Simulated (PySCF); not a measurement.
**Core-level binding energies of `C#[C][GeH2][SiH3]`**

Species: C2H6GeSi.
Numbering: `[CH:1]#[C:2][GeH2:3][SiH3:4]`

Computed, not measured: delta-SCF UKS SCAN, pcX-2 on the ionised atom, pcseg-1 elsewhere, spin-free X2C (PySCF 2.14.0). Binding energies are ΔSCF values: E(core-ionised, relaxed orbitals) − E(ground state) at a fixed geometry, referred to the vacuum level.

Question: List the computed XPS lines with their assignment.

Answer: 
| atom(s) | environment | level | binding energy (eV) | 2p1/2 (eV) | above the level's lowest (eV) | count |
| --- | --- | --- | --- | --- | --- | --- |
| Si4 | SiH3 silicon | Si 1s | 1846.43 | – | 0.00 | 1 |
| C1 | terminal alkyne carbon | C 1s | 290.21 | – | +0.01 | 1 |
| C2 | alkyne carbon | C 1s | 290.20 | – | 0.00 | 1 |
| Si4 | SiH3 silicon | Si 2p3/2 | 106.71 | 107.33 | 0.00 | 1 |

The 2 C 1s values lie within 0.01 eV of each other; Gaussian lines of 0.5 eV full width would blend them into one maximum.

Question: What is the longest wavelength that can ionise C 1s of C1 vertically?

Answer: λ = hc/E = 12398.42 eV Å / 290.21 eV = 42.722 Å.

Question: Express the binding energy of C 1s of C1 in atomic units and per mole.

Answer: 290.21 eV = 10.6650 Eh = 28001 kJ/mol.

Spin contamination (⟨S²⟩ against 0.75 for a pure doublet) is marked for C 1s of C2 (0.88), which makes this value less certain. Spin–orbit coupling isn't in the SCF: each 2p doublet comes from a relaxed spin-free hole plus a matrix of the shell (mean-field spin–orbit coupling and the ground-state 2p splitting), with 2p3/2 averaged over its two sublevels. 2p1/2 minus 2p3/2 (ligand field included): Si 0.62 eV. No level of germanium is listed. Isolated species at its PBE0-D3(BJ)/def2-SVP geometry, gas phase.

Timing: the PySCF run behind this (10 atoms in its input) needed 15 s of wall time on one thread (processor not recorded).
